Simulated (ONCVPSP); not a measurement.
## PBE ONCV dataset for astatine, fully relativistic all-electron reference.

* Element: astatine
* Generator: ONCVPSP 4.0.1
* Type: optimised norm-conserving Vanderbilt (ONCV)
* Functional: PBE
* Relativity: fully relativistic
* Frozen core: [Xe] 4f14
* Valence charge: 17
* Reference configuration: 5d10 6s2 6p5
* Partial waves: 6s: rc 1.65 bohr, ncon 3, nbas 5, qcut 3.1 1/bohr, 2 projectors, debl 1.2 Ha; 6p: rc 1.95 bohr, ncon 5, nbas 8, qcut 4.9 1/bohr, 2 projectors, debl 3.7 Ha; 5d: rc 1.10 bohr, ncon 3, nbas 7, qcut 9.3 1/bohr, 2 projectors, debl 3 Ha
* Local potential: polynomial inside 0.85 bohr (lpopt 5, dvloc0 0 Ha)
* Core correction: polynomial model core, fcfact 0.25

Open shells are filled in proportion to 2j + 1.

All-electron outer shells of the reference configuration (PBE, scalar-relativistic, ld1.x):

```csv
shell,level (eV),outermost node (bohr),outermost maximum (bohr)
5s,-186.52,0.43,0.74
5p,-116.83,0.46,0.82
5d,-39.62,0.49,0.97
6s,-19.37,0.93,1.70
6p,-6.67,1.07,2.19
```

(1) Does the generator finish with these settings?

Answers

(1) No. ONCVPSP 4.0.1 stopped with "test_data: must have ncon+3 <= nbas <= ncon+5, l= 0": the input breaks a rule of the program on the basis size: nbas must lie between ncon + 3 and ncon + 5.

Time and hardware: the ONCVPSP run behind this lasted 0.02 s of wall time on one thread (processor not recorded).
